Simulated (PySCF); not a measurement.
Species: Al(IMe)F3, C5H8AlF3N2.
Bonds: Al1–C2, Al1–F17, Al1–F18, Al1–F19, C2–N3, C2–N7, N3–C4, N3–C5, C5–C6, C6–N7, N7–C8. Hydrogens: H9, H10, H11 on C4; H12 on C5; H13 on C6; H14, H15, H16 on C8.

The calculation used PBE0-D3(BJ)/def2-SVP geometry optimisation, gas phase (PySCF 2.14.0).

**Question.** How far are the bound atoms from Al1?

**Answer.** 4 atoms: F19 1.676 Å, F18 1.689 Å, F17 1.690 Å, C2 2.038 Å. The nearest atom not counted as bound is H14, at 2.80 Å.

**Question.** List the angles at Al1.

**Answer.** 
```json
{"angle": "F17–Al1–F18", "degrees": "115.2", "distance of the outer atoms (Å)": "2.85"}
{"angle": "F18–Al1–F19", "degrees": "113.8", "distance of the outer atoms (Å)": "2.82"}
{"angle": "F17–Al1–F19", "degrees": "112.9", "distance of the outer atoms (Å)": "2.80"}
{"angle": "C2–Al1–F19", "degrees": "106.5", "distance of the outer atoms (Å)": "2.98"}
{"angle": "C2–Al1–F18", "degrees": "104.1", "distance of the outer atoms (Å)": "2.95"}
{"angle": "C2–Al1–F17", "degrees": "102.9", "distance of the outer atoms (Å)": "2.92"}
```

**Question.** What is the shape at Al1?

**Answer.** Distorted tetrahedral: angles from 102.9° to 115.2°; τ4 = (360° − α − β)/141° = 0.93 with α and β the two widest (0 for a square, 1 for a tetrahedron). The Al–F distances aren't all alike: 1.676 to 1.690 Å.

**Question.** What are the other bond lengths?

**Answer.** C2–N3, C2–N7 1.348 Å; N3–C4, N7–C8 1.452 Å; N3–C5, C6–N7 1.375 Å; C5–C6 1.362 Å. (A selection.)

**Question.** Give some angles away from the centre.

**Answer.** Al1–C2–N3 128.8°, Al1–C2–N7 125.7°, N3–C2–N7 105.4°, C2–N3–C4 124.3°, C2–N3–C5 110.7°, C4–N3–C5 125.0°, N3–C5–C6 106.6°.

**Question.** What are the rotational constants (commonest isotopes, rigid rotor)?

**Answer.** A = 1285, B = 808.8, C = 585.6 MHz: an asymmetric top.

Point group: C1 (no symmetry element, even within 0.4 Å). Charge 0, singlet. Whether it is a minimum is left open (no frequencies).

Hardware: 2 threads of an Intel Xeon 6975P-C, no GPU, shared host with 192 logical CPUs at a one-minute load of 125. Cost: 4.7 min wall, 12 min CPU, 1.0 GiB resident at most. That covers the optimisation of the geometry.

One conformer stands for the species.
